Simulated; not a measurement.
The numbers below are computed, except where a source is named.
Er2+, 66 electrons, occupied as [Xe] 4f12. Code: a radial shooting solver on a logarithmic mesh with Libxc functionals. Model: scalar-relativistic Kohn-Sham, LDA (Slater exchange, Perdew-Wang correlation), spin-polarised, spherical densities, finite nucleus; open shells are filled with parallel spins first (spin-orbit coupling, left out, can overturn this in heavy ions); Fermi nuclear charge, rms radius 5.2516 fm.

Unscreened Slater integrals over Kohn-Sham orbitals (eV). They are taken over the spin-up orbitals.

\begin{tabular}{lr}
integral & value \\ \hline
F0(4f,4f) & 31.707 \\
F2(4f,4f) & 14.640 \\
F4(4f,4f) & 9.1058 \\
F6(4f,4f) & 6.5292 \\
F0(4f,5p) & 19.846 \\
F2(4f,5p) & 6.7295 \\
G2(4f,5p) & 3.6551 \\
G4(4f,5p) & 2.7660 \\
F0(4f,5s) & 22.615 \\
G3(4f,5s) & 4.2983 \\
F0(5p,5p) & 16.554 \\
F2(5p,5p) & 8.8689 \\
F0(5p,5s) & 17.855 \\
G1(5p,5s) & 11.818 \\
F0(5s,5s) & 19.604 \\
\end{tabular}

Derived for the open shells (J is the average intra-shell exchange parameter used in DFT+U). 4f: F4/F2 = 0.622, F6/F2 = 0.446, J = (286 F2 + 195 F4 + 250 F6)/6435 = 1.180 eV.

Timing: the run behind this took 0.35 s of wall time on one thread of Arm Neoverse N1. The host was shared with other jobs.
